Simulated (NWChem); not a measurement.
|  | SMILES | formula | geometry optimised at |
|---|---|---|---|
| A | O=S(=O)=O | SO3 | PBE0/def2-SVP |
| B | C[O][Zn][OH] | CH4O2Zn | PBE0/def2-SVP |
| C | C[O][Mg][OH] | CH4MgO2 | PBE0/def2-SVP |
| D | [Mo](=[O])(=[O])=[O] | MoO3 | PBE0/def2-SVP |

Question: Rank by vertical ionisation energy (ΔSCF), lowest first, as NWChem gives it at PBE/def2-SVP; def2 core potentials past Kr. Flexible species stand in one conformer each, which need not be the lowest.

Answer: C (8.79 eV), B (9.04 eV), D (11.03 eV), A (12.05 eV)
